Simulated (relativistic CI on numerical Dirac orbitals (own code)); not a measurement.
## Calculated levels, Pu⁸²⁺

Calculated at this level of theory: Dirac-Coulomb-Breit CI, KLI orbitals optimised for each configuration, model QED (radiative potential, 1s self-energy scaled to tabulated hydrogen-like ionisation energies), unscaled Slater integrals (own radial code, finite nucleus).

CI space (outside the closed core [Ne]): 3s², 3s3p, 3p², 3s3d, 3d², 3p3d, 3p4s, 3d4s, 3s4s, 3s4p, 3s4d, 3s4f, 3s5s, 3s5p, 4s², 3s5d, 3s5f, 3s5g, 3s6s, 3s6p, 3s6d. Levels of other configurations are missing.

| No. | Configuration | Term | J | E (10³ cm⁻¹) | % | Landé g | jj configuration (%) |
| --- | --- | --- | --- | --- | --- | --- | --- |
| 1 | 3s² | ¹S | 0 | 0.0 | 99 |  | closed (99) |
| 2 | 3s3p | ³P° | 0 | 1691.7 | 100 |  | 3s 3p1/2 (100) |
| 3 | 3s3p | ³P° | 1 | 1875.6 | 69 | 1.313 | 3s 3p1/2 (100) |
| 4 | 3p² | ³P | 0 | 4004.6 | 67 |  | 3p1/2^2 (99) |
| 5 | 3s3p | ³P° | 2 | 11292.8 | 100 | 1.474 | 3s 3p3/2 (100) |
| 6 | 3s3p | ¹P° | 1 | 11702.9 | 69 | 1.132 | 3s 3p3/2 (100) |
| 7 | 3p² | ¹D | 2 | 13369.1 | 47 | 1.114 | 3p1/2 3p3/2 (70) |
| 8 | 3p² | ³P | 1 | 13438.8 | 100 | 1.475 | 3p1/2 3p3/2 (100) |
| 9 | 3s3d | ³D | 1 | 13624.0 | 100 | 0.482 | 3s 3d3/2 (100) |
| 10 | 3s3d | ³D | 2 | 13841.5 | 52 | 1.112 | 3s 3d3/2 (70) |
| 11 | 3p3d | ³F° | 2 | 15428.8 | 75 | 0.738 | 3p1/2 3d3/2 (100) |
| 12 | 3s3d | ³D | 3 | 15636.2 | 100 | 1.310 | 3s 3d5/2 (100) |
| 13 | 3s3d | ¹D | 2 | 15820.6 | 65 | 1.039 | 3s 3d5/2 (98) |
| 14 | 3p3d | ³D° | 1 | 15840.7 | 51 | 0.808 | 3p1/2 3d3/2 (100) |
| 15 | 3p3d | ³P° | 2 | 17668.6 | 48 | 1.267 | 3p1/2 3d5/2 (100) |
| 16 | 3p3d | ³F° | 3 | 17711.0 | 48 | 1.089 | 3p1/2 3d5/2 (100) |
| 17 | 3p² | ³P | 2 | 23110.1 | 66 | 1.305 | 3p3/2^2 (100) |
| 18 | 3p² | ¹S | 0 | 23329.2 | 67 |  | 3p3/2^2 (100) |
| 19 | 3p3d | ³D° | 2 | 25194.2 | 52 | 1.033 | 3p3/2 3d3/2 (100) |
| 20 | 3p3d | ³F° | 3 | 25299.2 | 51 | 1.055 | 3p3/2 3d3/2 (99) |
| 21 | 3p3d | ³P° | 0 | 25306.2 | 100 |  | 3p3/2 3d3/2 (100) |
| 22 | 3p3d | ³P° | 1 | 25307.3 | 56 | 1.065 | 3p3/2 3d3/2 (100) |
| 23 | 3p3d | ³F° | 4 | 27081.2 | 100 | 1.227 | 3p3/2 3d5/2 (100) |
| 24 | 3p3d | ³P° | 2 | 27206.5 | 44 | 1.203 | 3p3/2 3d5/2 (100) |
| 25 | 3p3d | ³D° | 3 | 27397.7 | 67 | 1.202 | 3p3/2 3d5/2 (100) |
| 26 | 3d² | ³F | 2 | 27406.7 | 70 | 0.763 | 3d3/2^2 (100) |
| 27 | 3p3d | ¹P° | 1 | 27542.1 | 62 | 1.061 | 3p3/2 3d5/2 (100) |
| 28 | 3d² | ³P | 0 | 27711.7 | 65 |  | 3d3/2^2 (100) |
| 29 | 3d² | ³F | 3 | 29373.1 | 100 | 1.061 | 3d3/2 3d5/2 (100) |
| 30 | 3d² | ³P | 2 | 29501.2 | 50 | 1.150 | 3d3/2 3d5/2 (100) |
| 31 | 3d² | ¹G | 4 | 29531.3 | 76 | 1.037 | 3d3/2 3d5/2 (100) |
| 32 | 3d² | ³P | 1 | 29569.6 | 100 | 1.480 | 3d3/2 3d5/2 (100) |
| 33 | 3d² | ³F | 4 | 31433.5 | 76 | 1.168 | 3d5/2^2 (100) |
| 34 | 3d² | ¹D | 2 | 31553.4 | 48 | 1.186 | 3d5/2^2 (100) |
| 35 | 3d² | ¹S | 0 | 31855.8 | 65 |  | 3d5/2^2 (99) |
| 36 | 3s4s | ³S | 1 | 47115.3 | 100 | 1.976 | 3s 4s (100) |
| 37 | 3s4s | ¹S | 0 | 47295.3 | 100 |  | 3s 4s (100) |
| 38 | 3s4p | ³P° | 0 | 47987.3 | 100 |  | 3s 4p1/2 (100) |
| 39 | 3s4p | ³P° | 1 | 48001.7 | 67 | 1.310 | 3s 4p1/2 (100) |
| 40 | 3p4s | ³P° | 0 | 49107.3 | 100 |  | 3p1/2 4s (100) |
| 41 | 3p4s | ³P° | 1 | 49117.1 | 67 | 1.309 | 3p1/2 4s (100) |
| 42 | 3s4p | ³P° | 2 | 51889.6 | 100 | 1.482 | 3s 4p3/2 (100) |
| 43 | 3s4p | ¹P° | 1 | 51940.7 | 67 | 1.157 | 3s 4p3/2 (100) |
| 44 | 3s4d | ³D | 1 | 52735.7 | 100 | 0.491 | 3s 4d3/2 (100) |
| 45 | 3s4d | ³D | 2 | 52744.1 | 62 | 1.084 | 3s 4d3/2 (100) |
| 46 | 3s4d | ³D | 3 | 53599.2 | 100 | 1.318 | 3s 4d5/2 (100) |
| 47 | 3s4d | ¹D | 2 | 53619.5 | 62 | 1.055 | 3s 4d5/2 (100) |
| 48 | 3s4f | ³F° | 2 | 54066.3 | 100 | 0.658 | 3s 4f5/2 (100) |
| 49 | 3s4f | ³F° | 3 | 54097.8 | 69 | 1.042 | 3s 4f5/2 (99) |
| 50 | 3s4f | ³F° | 4 | 54440.3 | 100 | 1.236 | 3s 4f7/2 (100) |
| 51 | 3s4f | ¹F° | 3 | 54507.5 | 69 | 1.017 | 3s 4f7/2 (99) |
| 52 | 3p4s | ³P° | 2 | 58771.0 | 100 | 1.478 | 3p3/2 4s (100) |
| 53 | 3p4s | ¹P° | 1 | 58821.9 | 67 | 1.139 | 3p3/2 4s (100) |
| 54 | 3d4s | ³D | 1 | 60842.9 | 100 | 0.473 | 3d3/2 4s (100) |
| 55 | 3d4s | ³D | 2 | 60856.4 | 61 | 1.079 | 3d3/2 4s (100) |
| 56 | 3d4s | ³D | 3 | 62877.8 | 100 | 1.312 | 3d5/2 4s (100) |
| 57 | 3d4s | ¹D | 2 | 62904.8 | 61 | 1.042 | 3d5/2 4s (100) |
| 58 | 3s5s | ³S | 1 | 67912.7 | 100 | 1.979 | 3s 5s (100) |
| 59 | 3s5s | ¹S | 0 | 67977.4 | 100 |  | 3s 5s (100) |
| 60 | 3s5p | ³P° | 0 | 68340.1 | 100 |  | 3s 5p1/2 (100) |
| 61 | 3s5p | ³P° | 1 | 68344.9 | 67 | 1.313 | 3s 5p1/2 (100) |
| 62 | 3s5p | ³P° | 2 | 70290.8 | 100 | 1.486 | 3s 5p3/2 (100) |
| 63 | 3s5p | ¹P° | 1 | 70308.0 | 67 | 1.163 | 3s 5p3/2 (100) |
| 64 | 3s5d | ³D | 1 | 70702.0 | 100 | 0.497 | 3s 5d3/2 (100) |
| 65 | 3s5d | ³D | 2 | 70706.4 | 62 | 1.088 | 3s 5d3/2 (100) |
| 66 | 3s5d | ³D | 3 | 71145.4 | 100 | 1.322 | 3s 5d5/2 (100) |
| 67 | 3s5d | ¹D | 2 | 71155.9 | 62 | 1.061 | 3s 5d5/2 (100) |
| 68 | 3s5f | ³F° | 2 | 71376.9 | 100 | 0.663 | 3s 5f5/2 (100) |
| 69 | 3s5f | ³F° | 3 | 71387.7 | 65 | 1.042 | 3s 5f5/2 (99) |
| 70 | 3s5f | ³F° | 4 | 71570.1 | 100 | 1.240 | 3s 5f7/2 (100) |

Energies count from the lowest computed level; ° marks odd parity. Filled j subshells are mostly left out of the jj labels.

The mean weight of the leading LS term, summed over parents, in these 70 levels is 78 %, and that of the leading jj configuration (from the same eigenvectors) 99 %, so the LS labels are nominal.

At this charge energies of transitions that change n are usually good to better than 1 %, and those within a shell (Δn = 0) to a few per cent.

LS names give the leading component of a level, which can be under half, so a name can repeat, a term be missing and a line seem to break the LS rules.

Cost: the run behind this needed 1.8 s (wall time) on one thread (processor not recorded).
